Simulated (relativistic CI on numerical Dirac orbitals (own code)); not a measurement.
## Es LXXVIII: q coefficients and field-shift factors

Calculated at this level of theory: Dirac-Coulomb-Breit CI, separate exchange-only KLI orbitals for each configuration, derivatives by finite differences, unscaled Slater integrals, QED left out (own radial code, finite nucleus).

Configuration list (outside the closed core [Ne] 3s2): 3p6.3d4, 3p5.3d5, 3p4.3d6, 3p6.3d3.4p, 3p6.3d2.4s2, 3p6.3d2.4s.4p. Levels of other configurations are missing.

With x = (α/α₀)² − 1 an excitation energy changes as ω = ω₀ + qx; K = 2q/ω₀ is the relative enhancement. Terms are leading LS components, so labels can repeat. The field-shift factor is F = δν/δ⟨r²⟩ for the transition from the lowest level.

Lowest level 3p6.3d4 3P_0.

| Level | ω₀ (cm⁻¹) | q (cm⁻¹) | K | F (GHz/fm²) |
| --- | --- | --- | --- | --- |
| 3p6.3d4 5D_1 | 2192334 | 2.38e+06 | 2.17 | 256 |
| 3p6.3d4 1G_4 | 2314678 | 2.341e+06 | 2.02 | 258 |
| 3p6.3d4 1D_2 | 2382437 | 2.376e+06 | 1.99 | 261 |
| 3p6.3d4 3F_3 | 2416693 | 2.372e+06 | 1.96 | 262 |
| 3p6.3d4 5D_2 | 4475021 | 4.753e+06 | 2.12 | 514 |
| 3p6.3d4 5D_0 | 4489405 | 4.77e+06 | 2.13 | 516 |
| 3p6.3d4 3H_4 | 4507453 | 4.735e+06 | 2.1 | 515 |
| 3p6.3d4 5D_3 | 4542490 | 4.753e+06 | 2.09 | 516 |
| 3p6.3d4 3H_5 | 4559556 | 4.711e+06 | 2.07 | 515 |
| 3p6.3d4 1I_6 | 4581217 | 4.685e+06 | 2.05 | 515 |
| 3p6.3d4 3D_1 | 4658398 | 4.765e+06 | 2.05 | 520 |
| 3p6.3d4 3F_3 | 4666714 | 4.733e+06 | 2.03 | 518 |
| 3p6.3d4 3G_4 | 4674467 | 4.722e+06 | 2.02 | 518 |
| 3p6.3d4 3F_2 | 4707767 | 4.743e+06 | 2.02 | 519 |
| 3p6.3d4 3F_2 | 4861294 | 4.765e+06 | 1.96 | 525 |
| 3p6.3d4 3F_4 | 4922661 | 4.754e+06 | 1.93 | 524 |
| 3p6.3d4 1D_2 | 5101292 | 4.788e+06 | 1.88 | 531 |
| 3p6.3d4 1S_0 | 5325712 | 4.825e+06 | 1.81 | 539 |
| 3p5.3d5 3F°_4 | 5897205 | 2.735e+06 | 0.928 | 484 |
| 3p5.3d5 3P°_2 | 5971594 | 2.746e+06 | 0.92 | 483 |
| 3p5.3d5 3D°_3 | 6089329 | 2.757e+06 | 0.905 | 488 |
| 3p5.3d5 3D°_1 | 6446115 | 2.77e+06 | 0.859 | 498 |
| 3p6.3d4 5D_4 | 6802031 | 7.13e+06 | 2.1 | 774 |

At this charge energies of transitions that change n are usually good to better than 1 %, and those within a shell (Δn = 0) to a few per cent.
